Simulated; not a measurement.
Reactions of `[CH3][Al]([AlH2])[SiH3]`.

Program: an electronic-structure code. Geometries: PBE0-D4/def2-TZVP. ΔE: electronic, gas phase. CCSD(T)/CBS adds triple-zeta CCSD(T) − MP2 to the extrapolated MP2 energy (def2 sets, frozen cores). This one scheme is used for every species. DFT in def2-TZVPP. Elements past krypton have def2 core potentials. For Ge, I outer-core shells are correlated without core-valence functions, which leaves a few kJ/mol of doubt a bond. Scalar relativity is left out up to krypton. One conformer a species, not always the lowest. Close contacts that the SMILES don't draw, and that count in the energies: Cl···Al 2.60 Å in `O[B]([AlH2])CCl`.

```csv
reaction,r2SCAN-D4 (eV),ωB97X-V (eV)
`[CH3][Al]([AlH2])[SiH3]` → `C[SiH2][AlH][AlH2]`,0.09,0.06
`[CH3][Al]([AlH2])[SiH3]` + `NC(O)=S` → `NC(=S)[O][AlH2]` + `[CH3][AlH][SiH3]`,-1.06,-1.07
`[CH3][Al]([AlH2])[SiH3]` + `N[SiH2][GeH3]` → `[AlH2][NH][SiH2][GeH3]` + `[CH3][AlH][SiH3]`,-1.10,-1.09
`[CH3][Al]([AlH2])[SiH3]` + H₂ → `[AlH3]` + `[CH3][AlH][SiH3]`,-0.07,-0.18
`[CH3][Al]([AlH2])[SiH3]` + HI → `[AlH2][I]` + `[CH3][AlH][SiH3]`,-1.60,-1.59
`[CH3][Al]([AlH2])[SiH3]` + `N=C(N)O` → `N/C(O)=[N]\[AlH2]` + `[CH3][AlH][SiH3]`,-1.15,-1.13
`[CH3][Al]([AlH2])[SiH3]` + `OB(Cl)CCl` → `O[B]([AlH2])CCl` + `[CH3][Al]([SiH3])[Cl]`,-0.56,-0.57
`[CH3][Al]([AlH2])[SiH3]` + `OC=S` → `[AlH2][O]C=S` + `[CH3][AlH][SiH3]`,-1.36,-1.40
```

Q: Give the CCSD(T)/CBS values in the same order. (Best estimate.)

A: the program gave: 0.08, -1.09, -1.11, -0.11, -1.62, -1.10, -0.57, -1.40 eV.

Largest T1 diagnostic: 0.018, for `[AlH2][O]C=S`.

Wall times of runs on species here (2 to 12 atoms): PBE0-D4/def2-TZVPP single point (18 runs), 0.05 to 5.5 s each; wB97X-V/def2-TZVPP single point (18 runs), 0.15 to 13 s each; PBE0-D4/def2-TZVP relaxation (18 runs), 0.15 s to 2 min each; PBE0-D4/def2-TZVP vibrational analysis (14 runs), 0.15 s to 3.5 min each. They ran on 2 to 4 threads of various AMD EPYC, Arm Neoverse and Intel Xeon processors (where recorded). Some hosts were shared, and the program was a development build.
